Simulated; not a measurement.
Values are calculated unless marked as measured or tabulated.
All-electron atom: U2+ in [Xe] 4f14 5d10 5f4 6s1 6p6 7p1 (not the ground configuration). Level of theory: scalar-relativistic Kohn-Sham, Wu-Cohen GGA, spin-polarised, spherical densities, finite nucleus; open shells are filled with parallel spins first (spin-orbit coupling, left out, can overturn this in heavy ions); Fermi nuclear charge, rms radius 5.8571 fm (a radial shooting solver on a logarithmic mesh with Libxc functionals).

Local quantities along the radius. ELF = 1/(1 + alpha^2) is the electron localisation function; alpha = (tau - tau_W)/tau_unif compares the Pauli kinetic energy density with that of the uniform gas (summed over spins); s = |grad rho|/(2 (3 pi^2)^(1/3) rho^(4/3)) is the reduced gradient; -r V(r) is the screened charge that the Kohn-Sham potential of spin up presents (atomic units); 4 pi r^2 rho is in e/bohr. tau is taken from the large components.

r (bohr)	ELF	alpha	s	-r V(r)	4 pi r^2 rho
0.001039	1.000	0.02143	0.9167	91.37	23.13
0.001219	0.999	0.02315	0.8531	91.25	28.38
0.00143	0.999	0.02529	0.7994	91.11	34.61
0.001679	0.999	0.02798	0.7547	90.94	41.90
0.00197	0.999	0.03141	0.7185	90.75	50.31
0.002312	0.999	0.03585	0.6902	90.52	59.84
0.002713	0.998	0.04171	0.6693	90.26	70.37
0.003209	0.998	0.05004	0.6552	89.94	82.26
0.003766	0.996	0.06105	0.6489	89.58	93.96
0.004419	0.994	0.07661	0.6496	89.17	105.4
0.005186	0.990	0.09919	0.6573	88.69	115.9
0.006086	0.983	0.1329	0.6716	88.14	124.6
0.007142	0.967	0.1848	0.6917	87.51	130.4
0.008381	0.934	0.2664	0.7153	86.80	132.8
0.009835	0.865	0.3959	0.7371	85.98	131.6
0.01154	0.738	0.5962	0.7464	85.05	127.4
0.01354	0.564	0.8790	0.7253	83.99	121.8
0.01589	0.411	1.196	0.6540	82.79	117.4
0.01865	0.339	1.397	0.5313	81.44	117.4
0.02189	0.359	1.335	0.3961	79.92	124.2
0.02569	0.465	1.074	0.3049	78.23	138.1
0.03014	0.607	0.8046	0.2816	76.37	156.3
0.03537	0.712	0.6360	0.3124	74.28	172.9
0.04151	0.744	0.5866	0.3731	71.98	180.7
0.04871	0.692	0.6671	0.4394	69.45	175.8
0.05717	0.548	0.9082	0.4751	66.69	161.0
0.06709	0.391	1.248	0.4268	63.70	146.5
0.07873	0.357	1.342	0.2968	60.49	143.7
0.09313	0.484	1.032	0.2054	56.93	156.4
0.1093	0.646	0.7399	0.2319	53.35	171.3
0.1282	0.706	0.6457	0.3273	49.59	170.9
0.1505	0.614	0.7923	0.4328	45.70	148.8
0.1766	0.394	1.239	0.4465	41.70	119.5
0.2073	0.308	1.497	0.2784	37.65	106.0
0.2432	0.472	1.058	0.1534	33.69	114.1
0.2854	0.670	0.7011	0.2089	29.78	124.9
0.3349	0.715	0.6320	0.3445	26.03	116.3
0.3931	0.603	0.8107	0.4934	22.57	88.10
0.4613	0.381	1.274	0.5543	19.43	59.15
0.5413	0.314	1.478	0.4117	16.59	43.88
0.6352	0.499	1.002	0.3021	14.11	39.72
0.7454	0.653	0.7295	0.3697	11.85	36.21
0.8748	0.609	0.8011	0.4985	9.854	28.79
1.027	0.456	1.092	0.5870	8.161	20.36
1.205	0.369	1.309	0.5710	6.787	14.40
1.414	0.428	1.155	0.5356	5.706	10.97
1.659	0.542	0.9197	0.6135	4.849	8.392
1.947	0.557	0.8910	0.8242	4.181	5.733
2.285	0.406	1.210	1.165	3.672	3.281
2.703	0.146	2.422	1.597	3.232	1.531
3.172	0.054	4.191	1.648	2.936	0.7444
3.722	0.094	3.101	1.231	2.833	0.4733
4.368	0.270	1.645	1.294	2.812	0.3558
5.125	0.363	1.323	1.998	2.680	0.2300
6.015	0.261	1.681	3.275	2.443	0.1099
7.058	0.106	2.906	5.617	2.446	0.03829
8.283	0.022	6.676	10.94	2.371	0.009148
9.72	0.002	21.07	24.33	2.223	0.001379
11.41	0.000	94.21	62.92	2.107	0.0001240

On this mesh the ELF has minima near r = 0.019, 0.079, 0.21, 0.54, 1.2, 3.2 bohr, which separate the shells, and maxima near 0.042 (0.74), 0.13 (0.71), 0.33 (0.71), 0.75 (0.65), 1.9 (0.56), 5.1 (0.36).

Self-consistent cycle (total energy in hartree, residual of the potential): 1: -27942.57681, 2e+01; 2: -27955.84753, 9e+00; 3: -27957.74588, 1e+00; 4: -27957.35385, 4e-01; 5: -27957.38055, 2e-01; 6: -27957.39699, 5e-02; 7: -27957.39803, 1e-03; 8: -27957.39805, 2e-03; 9: -27957.39806, 2e-04; 10: -27957.39806, 1e-04; 11: -27957.39806, 2e-05; 12: -27957.39806, 8e-06; 13: -27957.39806, 3e-08; 14: -27957.39806, 2e-08.

Timing: the run behind this took 0.32 s on one thread (processor not recorded).
